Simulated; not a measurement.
C₂H₅CuO⁺, that is Cu(C2H4)(OH) with one electron fewer. Charge 1, multiplicity 2. Geometry PBE0-D4/def2-SVP; atoms count from 1.

```xyz
9

Cu    0.358    0.473    0.707
C    -0.533   -0.122   -1.165
C    -0.280   -1.242   -0.432
H    -1.516    0.365   -1.142
H     0.184    0.246   -1.911
H     0.650   -1.812   -0.562
H    -1.050   -1.691    0.209
O     1.041    1.408    2.094
H     1.146    2.374    2.200
```

Q: Estimate the Mulliken populations from the PBE0/def2-TZVP orbitals of the program.

A: 
```
atom  charge (e)  spin (α − β)  d electrons
 Cu1        0.44          0.26         9.64
  C2       -0.21         -0.01            –
  C3       -0.18         -0.01            –
  H4        0.21          0.00            –
  H5        0.21          0.00            –
  H6        0.22          0.00            –
  H7        0.22          0.00            –
  O8       -0.31          0.76            –
  H9        0.39         -0.02            –
```
Mulliken values depend strongly on the basis.

Q: Where does the spin sit?

A: Summed by element: Cu 0.26, C -0.01, H -0.01, O 0.76, of 1 unpaired in all. Largest on single atoms: O8 0.76, Cu1 0.26, H9 -0.02.

Q: And the Mayer bond orders between heavy atoms (over 0.3)?

A: Cu1–C2 0.47 (2.16 Å); Cu1–C3 0.43 (2.16 Å); Cu1–O8 0.98 (1.81 Å); C2–C3 1.50 (1.36 Å).
